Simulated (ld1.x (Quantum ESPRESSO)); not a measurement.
## PBE RRKJ dataset for Er (Z = 68), fully relativistic all-electron reference.

The input file (ld1.x (Quantum ESPRESSO) 7.5):

```
&input
   title='Er', zed=68., rel=2, dft='PBE', iswitch=3,
   config='[Xe] 4f12 5d0 6s2 6p0', rel_dist='average',
   nld=7, rlderiv=2.60, eminld=-6.0, emaxld=5.0, deld=0.02
 /
 &inputp
   pseudotype=2, tm=.false., lloc=1,
   nlcc=.true., new_core_ps=.true., rcore=0.70,
   file_pseudopw='Er.UPF', file_wfcaegen='ae.wfc', file_wfcncgen='nc.wfc', file_beta='beta', file_chi='chi'
 /
4
5S  1  0   2.00   0.00  1.75  1.75  0.0
5D  3  2   0.00   0.00  2.40  2.40  0.0
4F  4  3  12.00   0.00  0.70  0.70  0.0
5P  2  1   6.00   0.00  2.35  2.35  0.0
 &test
   configts(1)='4f12 5s2 5p6 5d0 6s2 6p0'
 /
```

Command:

```bash
ld1.x < Er.in > Er.out
```

The program printed (shortened: banner, matrices, multipoles, cross overlaps and the repeated all-electron block are left out):

```
[... start of the log left out ...]

      Wfc   4F  rcut= 0.709  Estimated cut-off energy=      584.81 Ry
      This function has    0 nodes for 0 < r <    0.709

       Warning: n=2, l=0 expected 1 nodes, found 2
       Setting wfc to zero for this iteration
       (This warning will only be printed once per wavefunction)

     ------------------- End of pseudopotential generation -------------------

 classical turning point too close to mesh           4           3           3
 classical turning point too close to mesh           4           3          -4
     Computing logarithmic derivative in   2.61630
     Message from routine compute phi:
     negative determinant

      ld=  -0.179109 f2ae  0.084087 faenor  0.573497

       Warning: n=4, l=3 expected 0 nodes, found 1
       Setting wfc to zero for this iteration
       (This warning will only be printed once per wavefunction)

       Warning: n=1, l=0 expected 0 nodes, found 1
       Setting wfc to zero for this iteration
       (This warning will only be printed once per wavefunction)

       Warning: n=2, l=1 expected 0 nodes, found 1
       Setting wfc to zero for this iteration
       (This warning will only be printed once per wavefunction)

 %%%%%%%%%%%%%%%%%%%%%%%%%%%%%%%%%%%%%%%%%%%%%%%%%%%%%%%%%%%%%%%%%%%%%%%%%%%%%%
     Error in routine run_pseudo (1):
     Errors in PS-KS equation
 %%%%%%%%%%%%%%%%%%%%%%%%%%%%%%%%%%%%%%%%%%%%%%%%%%%%%%%%%%%%%%%%%%%%%%%%%%%%%%

     stopping ...
```

The run stopped because the pseudo-atom solver did not find the valence states with the expected number of nodes, which is the usual sign of a ghost state.

The run took about 1.1 s on one core of a shared server CPU.
